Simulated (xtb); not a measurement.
C6H16NSi, charge +1, singlet, geometry from GFN2-xTB (a state made from the parent by changing its charge), atoms displaced at random by about 0.1 Å a coordinate; GFN1-xTB with ALPB(acetonitrile) (xtb).

Input for xtb:
```
$ xtb mol.xyz --gfn 1 --chrg 1 --opt --alpb acetonitrile --json

# file mol.xyz
24

C      1.81736436     0.27554146    -1.80887176
C      1.23007357    -0.56425597    -0.44300732
C      2.03813332    -1.10705959     0.67339036
N      0.00426822    -0.09119005    -0.01418312
Si     0.15229181     1.15348232     1.27597980
C     -1.21081681    -0.44124788    -0.78071374
C     -1.92352490    -1.57104228     0.13566014
C     -2.30279353     0.66891027    -0.76681660
H      1.17357792     0.29511580    -2.36851175
H      2.69387183    -0.40223558    -1.85502829
H      2.23692540     1.07856994    -1.24635624
H      0.74813815    -1.70835812    -0.79713630
H      1.68157944    -1.51932033     1.35055888
H      2.88085051    -1.84659570     0.34780385
H      2.68260696    -0.24086433     0.98338738
H     -1.11565995     1.78907544     1.73573432
H      1.41858190     1.42498998     1.94063526
H     -0.74718036    -0.52041908    -1.73682141
H     -1.24326292    -2.49520924     0.05777168
H     -2.19600884    -1.01657755     0.93328516
H     -2.88248704    -1.88076162    -0.51663228
H     -2.90886277     1.09018151     0.25573207
H     -3.09381687     0.46953694    -1.32788499
H     -1.74906035     1.81888063    -1.15689979
```

Problem. What does xtb print? Leave out banner, timings and long lists.

Solution. 
```
   ID    Z sym.   atoms
    1    6 C      1-3, 6-8
    2    7 N      4
    3   14 Si     5
    4    1 H      9-24

           -------------------------------------------------
          |                Calculation Setup                |
           -------------------------------------------------

           -------------------------------------------------
          |                 G F N 1 - x T B                 |
           -------------------------------------------------

      * Solvation model:               ALPB
        Solvent                        acetonitrile
        Parameter file                 internal GFN1-xTB/ALPB
        Dielectric constant                3.7500E+01
        Reference state                gsolv [1 M gas/solution]
        Free energy shift                  6.2816E-03 Eh       3.9417E+00 kcal/mol
        Temperature                        2.9815E+02 K
        Density                            7.8600E-01 kg/L
        Solvent mass                       4.1050E+01 g/mol
        Interaction kernel             P16
        Born radius scaling (c1)           1.7240E+00
        Born radii integrator          GBOBC
        Born offset                        0.0000E+00 a0       0.0000E+00 AA
        H-bond correction              true
        Ion screening                  false
        Surface tension                    1.0000E-05 Eh       1.5569E+01 dyn/cm
        Grid points                               230 per atom

          ...................................................
          :                      SETUP                      :
          :.................................................:
          :  # basis functions                  70          :
          :  # atomic orbitals                  69          :
          :  # shells                           49          :
          :  # electrons                        48          :
          :  # halogen bonds                     0          :
          :  max. iterations                   250          :
          :  Hamiltonian                  GFN1-xTB          :
          :  restarted?                      false          :
          :  GBSA solvation                   true          :
          :  PC potential                    false          :
          :  electronic temp.          300.0000000     K    :
          :  accuracy                    1.0000000          :
          :  -> integral cutoff          0.2500000E+02      :
          :  -> integral neglect         0.1000000E-07      :
          :  -> SCF convergence          0.1000000E-05 Eh   :
          :  -> wf. convergence          0.2000000E-04 e    :
          :  Broyden damping             0.4000000          :
          :  net charge                          1          :
          :  unpaired electrons                  0          :
          ...................................................

 iter      E             dE          RMSdq      gap      omega  full diag
   1    -26.0925575 -0.260926E+02  0.748E+00    3.24       0.0  T
   2    -26.1669574 -0.744000E-01  0.449E+00    3.05       1.0  T
   3    -26.1594784  0.747908E-02  0.737E-01    2.48       1.0  T
   4    -26.1636507 -0.417237E-02  0.365E-01    3.12       1.0  T
   5    -26.1691972 -0.554649E-02  0.854E-02    2.78       1.0  T
   6    -26.1693209 -0.123702E-03  0.171E-02    2.82       1.2  T
   7    -26.1693230 -0.206117E-05  0.494E-03    2.82       4.1  T
   8    -26.1693232 -0.233278E-06  0.904E-04    2.83      22.6  T
   9    -26.1693232 -0.108758E-07  0.148E-04    2.83     137.5  T
  10    -26.1693232 -0.663864E-09  0.668E-05    2.83     305.7  T

   *** convergence criteria satisfied after 10 iterations ***

         :::::::::::::::::::::::::::::::::::::::::::::::::::::
         ::                     SUMMARY                     ::
         :::::::::::::::::::::::::::::::::::::::::::::::::::::
         :: total energy             -25.737842436575 Eh    ::
         :: total w/o Gsasa/hb       -25.727338178208 Eh    ::
         :: gradient norm              0.765820136123 Eh/a0 ::
         :: HOMO-LUMO gap              2.825198006148 eV    ::
         ::.................................................::
         :: SCC energy               -26.169323230791 Eh    ::
         :: -> electrostatic           0.096643772873 Eh    ::
         :: -> Gsolv                  -0.078891196670 Eh    ::
         ::    -> Gelec               -0.068386938303 Eh    ::
         ::    -> Gsasa               -0.015825578503 Eh    ::
         ::    -> Ghb                 -0.000960252879 Eh    ::
         ::    -> Gshift               0.006281573015 Eh    ::
         :: repulsion energy           0.443552351321 Eh    ::
         :: dispersion energy         -0.012071557105 Eh    ::
         :: halogen bond corr.         0.000000000000 Eh    ::
         :: add. restraining           0.000000000000 Eh    ::
         :: total charge               1.000000000000 e     ::
         :::::::::::::::::::::::::::::::::::::::::::::::::::::

      -----------------------------------------------------------
     |                   =====================                   |
     |                        A N C O P T                        |
     |                   =====================                   |
     |               Approximate Normal Coordinate               |
     |                Rational Function Optimizer                |
      -----------------------------------------------------------
      -----------------------------------------------------------
     |                   =====================                   |
     |                        A N C O P T                        |
     |                   =====================                   |
     |               Approximate Normal Coordinate               |
     |                Rational Function Optimizer                |
      -----------------------------------------------------------

[...]
 * total energy  :   -26.0262534 Eh     change       -0.1790064E-03 Eh
 * total energy  :   -26.0263676 Eh     change       -0.1142497E-03 Eh
 * total energy  :   -26.0265057 Eh     change       -0.1380346E-03 Eh
 * total energy  :   -26.0265936 Eh     change       -0.8790611E-04 Eh
 * total energy  :   -26.0266308 Eh     change       -0.3719033E-04 Eh
 * total energy  :   -26.0266511 Eh     change       -0.2030692E-04 Eh
 * total energy  :   -26.0266570 Eh     change       -0.5905524E-05 Eh
 * total energy  :   -26.0266723 Eh     change       -0.1526375E-04 Eh
 * total energy  :   -26.0266848 Eh     change       -0.1254996E-04 Eh
 * total energy  :   -26.0266987 Eh     change       -0.1392487E-04 Eh
 * total energy  :   -26.0267056 Eh     change       -0.6842494E-05 Eh
 * total energy  :   -26.0267095 Eh     change       -0.3880505E-05 Eh
   *** GEOMETRY OPTIMIZATION CONVERGED AFTER 47 ITERATIONS ***
         :: total energy             -26.026709454578 Eh    ::
[...]
       ...           ...                  ...                  ...
        12        2.0000           -0.5585278             -15.1983
        13        2.0000           -0.5461338             -14.8611
        14        2.0000           -0.5447364             -14.8230
        15        2.0000           -0.5353503             -14.5676
        16        2.0000           -0.5323272             -14.4854
        17        2.0000           -0.5156364             -14.0312
        18        2.0000           -0.5135099             -13.9733
        19        2.0000           -0.5131901             -13.9646
        20        2.0000           -0.5055117             -13.7557
        21        2.0000           -0.5049991             -13.7417
        22        2.0000           -0.4972142             -13.5299
        23        2.0000           -0.4864203             -13.2362
        24        2.0000           -0.4431782             -12.0595 (HOMO)
        25                         -0.3148417              -8.5673 (LUMO)
        26                         -0.2505724              -6.8184
        27                         -0.2279264              -6.2022
        28                         -0.1724350              -4.6922
        29                         -0.1407978              -3.8313
        30                         -0.1359292              -3.6988
        31                         -0.1288303              -3.5057
        32                         -0.1257512              -3.4219
        33                         -0.1176109              -3.2004
        34                         -0.1077040              -2.9308
        35                         -0.1028329              -2.7982
       ...                                ...                  ...
        69                          1.4207118              38.6595
      -------------------------------------------------------------
                  HL-Gap            0.1283365 Eh            3.4922 eV
             Fermi-level           -0.3790099 Eh          -10.3134 eV

  Mulliken/CM5 charges         n(s)   n(p)   n(d)
     1C    -0.10445 -0.24824   1.019  3.086  0.000
     2C     0.13523  0.12264   1.038  2.827  0.000
     3C    -0.06792 -0.20443   1.032  3.036  0.000
     4N    -0.35852 -0.58476   1.463  3.896  0.000
     5Si    0.56733  0.38410   1.318  1.389  0.725
     6C     0.13532  0.12272   1.038  2.827  0.000
     7C    -0.10446 -0.24823   1.019  3.086  0.000
     8C    -0.06880 -0.20549   1.032  3.037  0.000
     9H     0.05268  0.10753   0.947  0.000  0.000
    10H     0.05019  0.10265   0.950  0.000  0.000
    11H     0.04703  0.10260   0.953  0.000  0.000
    12H     0.05323  0.12144   0.947  0.000  0.000
    13H     0.06687  0.12257   0.933  0.000  0.000
    14H     0.07103  0.12376   0.929  0.000  0.000
    15H     0.06803  0.13416   0.932  0.000  0.000
    16H     0.02498  0.11723   0.975  0.000  0.000
    17H     0.02522  0.11747   0.975  0.000  0.000
    18H     0.05301  0.12117   0.947  0.000  0.000
    19H     0.05254  0.10741   0.947  0.000  0.000
    20H     0.04696  0.10257   0.953  0.000  0.000
    21H     0.05018  0.10265   0.950  0.000  0.000
    22H     0.06738  0.13310   0.933  0.000  0.000
    23H     0.07053  0.12326   0.929  0.000  0.000
    24H     0.06643  0.12214   0.934  0.000  0.000

Wiberg/Mayer (AO) data.
largest (>0.10) Wiberg bond orders for each atom

 ---------------------------------------------------------------------------
     #   Z sym  total        # sym  WBO       # sym  WBO       # sym  WBO
 ---------------------------------------------------------------------------
     1   6 C    3.994 --     2 C    1.009    10 H    0.982    11 H    0.981
                             9 H    0.980
     2   6 C    3.944 --     1 C    1.009     3 C    1.007    12 H    0.968
                             4 N    0.896
     3   6 C    3.992 --     2 C    1.007    14 H    0.971    13 H    0.967
                            15 H    0.872     5 Si   0.134
     4   7 N    3.350 --     5 Si   1.436     6 C    0.897     2 C    0.896
     5  14 Si   3.914 --     4 N    1.436    16 H    0.907    17 H    0.907
                             3 C    0.134     8 C    0.131    15 H    0.110
                            22 H    0.107
     6   6 C    3.944 --     7 C    1.008     8 C    1.007    18 H    0.968
                             4 N    0.897
     7   6 C    3.994 --     6 C    1.008    21 H    0.982    20 H    0.981
                            19 H    0.980
     8   6 C    3.992 --     6 C    1.007    23 H    0.971    24 H    0.968
                            22 H    0.875     5 Si   0.131
     9   1 H    1.001 --     1 C    0.980
    10   1 H    1.000 --     1 C    0.982
    11   1 H    0.999 --     1 C    0.981
    12   1 H    1.002 --     2 C    0.968
    13   1 H    0.997 --     3 C    0.967
    14   1 H    0.996 --     3 C    0.971
    15   1 H    0.998 --     3 C    0.872     5 Si   0.110
    16   1 H    0.995 --     5 Si   0.907
    17   1 H    0.995 --     5 Si   0.907
    18   1 H    1.002 --     6 C    0.968
    19   1 H    1.001 --     7 C    0.980
    20   1 H    0.999 --     7 C    0.981
    21   1 H    1.000 --     7 C    0.982
    22   1 H    0.997 --     8 C    0.875     5 Si   0.107
    23   1 H    0.996 --     8 C    0.971
    24   1 H    0.997 --     8 C    0.968
 ---------------------------------------------------------------------------

Topologies differ in total number of bonds
Writing topology from bond orders to xtbtopo.mol

 dipole moment from electron density (au)
     X       Y       Z
   0.0421   0.9480   1.1599  total (Debye):    3.809

optimized geometry written to: xtbopt.xyz

           -------------------------------------------------
          | TOTAL ENERGY              -26.026709454578 Eh   |
          | GRADIENT NORM               0.000325876834 Eh/α |
          | HOMO-LUMO GAP               3.492213331408 eV   |
           -------------------------------------------------
```
